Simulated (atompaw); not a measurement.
**Logarithmic derivatives: technetium, PAW (atompaw)**

```
Element                 : technetium
Generator               : atompaw 4.2.0.5
Type                    : PAW
Functional              : PBE
Relativity              : scalar-relativistic
Frozen core             : [Ar] 3d10
Valence charge          : 15
Reference configuration : 4s2 4p6 4d6 5s1 5p0
Partial waves           : 4s (bound); 5s (bound); 4p (bound); 5p (bound, empty); 4d (bound); 4d channel at 0.6 Ry
Local potential         : troulliermartins scheme with l = 3 at 1 Ry, radius 1.80 bohr
Core correction         : smooth core density matched at 1.20 bohr
Augmentation charge     : gaussian compensation charge, radius 2.00 bohr; PAW radius 2.05 bohr; waves and projectors: bloechl
```

The phase is arctan(r·u′/u) with u = r·R(r), unwrapped; energies in Ry, scanned from -7 to 5 Ry. A pole is an energy at which the radial function vanishes at the test radius. The pseudo phase is shifted by a multiple of π to meet the all-electron one at the reference energy, and phase errors are pseudo minus all-electron; the curves can meet again beyond the range given. Levels narrower than the energy grid can be missing from the lists of poles.

| channel | radius (bohr) | reference energy (Ry) | poles, all-electron | poles, pseudo | unbroken range about the reference energy with phases within 0.05 rad | phase error 1 Ry above the reference energy (rad) |
| --- | --- | --- | --- | --- | --- | --- |
| s | 2.06 | -0.31 | -4.95 | -4.95, 3.89 | below 1.2 | -0.014 |
| p | 2.06 | -0.07 | -2.70 | -2.70 | below 2.8 | -0.001 |
| d | 2.06 | -0.33 | 0.88 | 0.88, 2.99 | below 2.4 | -0.000 |

Phases in the d channel:

```json
{"E (Ry)": "-7.00", "all-electron": "1.383", "pseudo": "1.381"}
{"E (Ry)": "-6.76", "all-electron": "1.379", "pseudo": "1.378"}
{"E (Ry)": "-6.52", "all-electron": "1.375", "pseudo": "1.374"}
{"E (Ry)": "-6.28", "all-electron": "1.371", "pseudo": "1.370"}
{"E (Ry)": "-6.04", "all-electron": "1.367", "pseudo": "1.365"}
{"E (Ry)": "-5.80", "all-electron": "1.362", "pseudo": "1.361"}
{"E (Ry)": "-5.56", "all-electron": "1.357", "pseudo": "1.356"}
{"E (Ry)": "-5.32", "all-electron": "1.352", "pseudo": "1.350"}
{"E (Ry)": "-5.08", "all-electron": "1.346", "pseudo": "1.344"}
{"E (Ry)": "-4.84", "all-electron": "1.339", "pseudo": "1.338"}
{"E (Ry)": "-4.60", "all-electron": "1.332", "pseudo": "1.331"}
{"E (Ry)": "-4.36", "all-electron": "1.325", "pseudo": "1.323"}
{"E (Ry)": "-4.12", "all-electron": "1.316", "pseudo": "1.314"}
{"E (Ry)": "-3.88", "all-electron": "1.306", "pseudo": "1.305"}
{"E (Ry)": "-3.64", "all-electron": "1.296", "pseudo": "1.294"}
{"E (Ry)": "-3.40", "all-electron": "1.283", "pseudo": "1.282"}
{"E (Ry)": "-3.16", "all-electron": "1.269", "pseudo": "1.267"}
{"E (Ry)": "-2.92", "all-electron": "1.252", "pseudo": "1.250"}
{"E (Ry)": "-2.68", "all-electron": "1.232", "pseudo": "1.230"}
{"E (Ry)": "-2.44", "all-electron": "1.207", "pseudo": "1.206"}
{"E (Ry)": "-2.20", "all-electron": "1.177", "pseudo": "1.175"}
{"E (Ry)": "-1.96", "all-electron": "1.136", "pseudo": "1.135"}
{"E (Ry)": "-1.72", "all-electron": "1.082", "pseudo": "1.080"}
{"E (Ry)": "-1.48", "all-electron": "1.003", "pseudo": "1.002"}
{"E (Ry)": "-1.24", "all-electron": "0.880", "pseudo": "0.878"}
{"E (Ry)": "-1.00", "all-electron": "0.666", "pseudo": "0.664"}
{"E (Ry)": "-0.76", "all-electron": "0.263", "pseudo": "0.262"}
{"E (Ry)": "-0.52", "all-electron": "-0.368", "pseudo": "-0.368"}
{"E (Ry)": "-0.28", "all-electron": "-0.901", "pseudo": "-0.901"}
{"E (Ry)": "-0.04", "all-electron": "-1.196", "pseudo": "-1.196"}
{"E (Ry)": "0.20", "all-electron": "-1.358", "pseudo": "-1.358"}
{"E (Ry)": "0.44", "all-electron": "-1.458", "pseudo": "-1.458"}
{"E (Ry)": "0.68", "all-electron": "-1.527", "pseudo": "-1.527"}
{"E (Ry)": "0.92", "all-electron": "-1.579", "pseudo": "-1.579"}
{"E (Ry)": "1.16", "all-electron": "-1.620", "pseudo": "-1.620"}
{"E (Ry)": "1.40", "all-electron": "-1.654", "pseudo": "-1.656"}
{"E (Ry)": "1.64", "all-electron": "-1.685", "pseudo": "-1.688"}
{"E (Ry)": "1.88", "all-electron": "-1.714", "pseudo": "-1.721"}
{"E (Ry)": "2.12", "all-electron": "-1.742", "pseudo": "-1.757"}
{"E (Ry)": "2.36", "all-electron": "-1.770", "pseudo": "-1.807"}
{"E (Ry)": "2.60", "all-electron": "-1.799", "pseudo": "-1.919"}
{"E (Ry)": "2.84", "all-electron": "-1.830", "pseudo": "-3.977"}
{"E (Ry)": "3.08", "all-electron": "-1.865", "pseudo": "-4.790"}
{"E (Ry)": "3.32", "all-electron": "-1.905", "pseudo": "-4.877"}
{"E (Ry)": "3.56", "all-electron": "-1.952", "pseudo": "-4.925"}
{"E (Ry)": "3.80", "all-electron": "-2.010", "pseudo": "-4.963"}
{"E (Ry)": "4.04", "all-electron": "-2.084", "pseudo": "-4.999"}
{"E (Ry)": "4.28", "all-electron": "-2.181", "pseudo": "-5.036"}
{"E (Ry)": "4.52", "all-electron": "-2.313", "pseudo": "-5.077"}
{"E (Ry)": "4.76", "all-electron": "-2.499", "pseudo": "-5.123"}
{"E (Ry)": "5.00", "all-electron": "-2.758", "pseudo": "-5.176"}
```

Run time: the atompaw run behind this needed 5.2 s of wall time on one thread (processor not recorded).
